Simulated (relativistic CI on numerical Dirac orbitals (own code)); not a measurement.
Energy levels of Cf93+

Calculated at this level of theory: Dirac-Coulomb-Breit CI, KLI orbitals optimised for each configuration, model QED (radiative potential, 1s self-energy scaled to tabulated hydrogen-like ionisation energies), unscaled Slater integrals (own radial code, finite nucleus).

Configuration list (outside the closed core 1s2): 2s2.2p, 2s.2p2, 2p3, 2s2.3s, 2s2.3p, 2p2.3s, 2s2.3d, 2p2.3p, 2p2.3d, 2s.2p.3s, 2s.2p.3p, 2s.2p.3d, 2s2.4s, 2s2.4p, 2s2.4d, 2s2.4f. Levels of other configurations are missing.

```tsv
No.	Configuration	Term	J	E (eV)	%	Next component (%)	jj configuration (%)
41	2p2(1S).3p	2P°	3/2	23905.3	21	16 2s.2p.3d 2P°	2p1/2^2 3p3/2 (57)
42	2p2(1S).3d	2D	3/2	23945.9	43	31 4F	2p1/2^2 3d3/2 (99)
43	2p2(1S).3d	2D	5/2	24344.9	37	17 4D	2p1/2^2 3d5/2 (99)
44	2s.2p.3s	4P°	5/2	27196.7	100		2s 2p3/2 3s (100)
45	2s.2p.3s	2P°	3/2	27241.6	74	26 4P°	2s 2p3/2 3s (100)
46	2s.2p.3s	2P°	1/2	27345.7	89	11 4P°	2s 2p3/2 3s (100)
47	2s.2p.3p	2D	5/2	27352.0	44	38 4D	2s 2p3/2 3p1/2 (100)
48	2s.2p.3p	4P	3/2	27355.0	45	27 4S	2s 2p3/2 3p1/2 (100)
49	2s.2p.3s	2P°	3/2	27360.5	82	17 4P°	2s 2p3/2 3s (100)
50	2s.2p.3p	2P	1/2	27486.9	45	29 2S	2s 2p3/2 3p1/2 (99)
51	2s.2p.3p	2D	3/2	27488.2	61	19 2P	2s 2p3/2 3p1/2 (99)
52	2p2(3P).3s	4P	3/2	27668.8	88	9 2P	2p1/2 2p3/2 3s (100)
53	2p2(1D).3s	2D	5/2	27684.3	66	34 4P	2p1/2 2p3/2 3s (100)
54	2p2(3P).3s	2P	1/2	27685.1	66	33 4P	2p1/2 2p3/2 3s (99)
55	2p2(1D).3s	2D	3/2	27697.6	64	35 2P	2p1/2 2p3/2 3s (100)
56	2p2(3P).3p	4P°	1/2	27767.8	50	28 4D°	2p1/2 2p3/2 3p1/2 (100)
57	2p2(3P).3p	4D°	3/2	27772.5	53	24 2D°	2p1/2 2p3/2 3p1/2 (100)
58	2p2(1D).3p	2F°	5/2	27781.9	51	30 2D°	2p1/2 2p3/2 3p1/2 (100)
59	2p2(1D).3p	2P°	3/2	27872.2	43	25 2D°	2p1/2 2p3/2 3p1/2 (99)
60	2s2.4s	2S	1/2	28511.7	100		4s (100)
61	2s2.4p	2P°	1/2	28568.6	100		4p1/2 (100)
62	2s.2p.3p	4D	7/2	28979.3	100		2s 2p3/2 3p3/2 (100)
63	2s.2p.3p	2P	3/2	28997.0	55	32 4S	2s 2p3/2 3p3/2 (100)
64	2s.2p.3p	4P	5/2	29024.9	53	43 2D	2s 2p3/2 3p3/2 (100)
65	2s.2p.3p	2S	1/2	29033.3	47	42 2P	2s 2p3/2 3p3/2 (100)
66	2s.2p.3d	4D°	5/2	29077.0	43	23 2D°	2s 2p3/2 3d3/2 (100)
67	2s.2p.3d	4D°	3/2	29087.2	43	39 4P°	2s 2p3/2 3d3/2 (100)
68	2s.2p.3d	2F°	7/2	29087.2	48	42 4F°	2s 2p3/2 3d3/2 (100)
69	2s.2p.3d	4P°	1/2	29098.4	81	16 4D°	2s 2p3/2 3d3/2 (100)
70	2s.2p.3p	2D	5/2	29127.9	70	17 4D	2s 2p3/2 3p3/2 (100)
```

Energies count from the lowest computed level; ° marks odd parity. Percentages are summed over parent terms; the parents shown are those of the largest component, closed shells are left out there. Filled j subshells are mostly left out of the jj labels.

The mean weight of the leading LS term, summed over parents, in these 30 levels is 62 %, and that of the leading jj configuration (from the same eigenvectors) 98 %, so jj coupling describes them better and the LS labels are nominal.

At this charge energies of transitions that change n are usually good to better than 1 %, and those within a shell (Δn = 0) to a few per cent.

LS names give the leading component of a level, which can be under half, so a name can repeat, a term be missing and a line seem to break the LS rules.

Timing: the calculation behind this needed 0.69 s of wall time on one thread (processor not recorded).
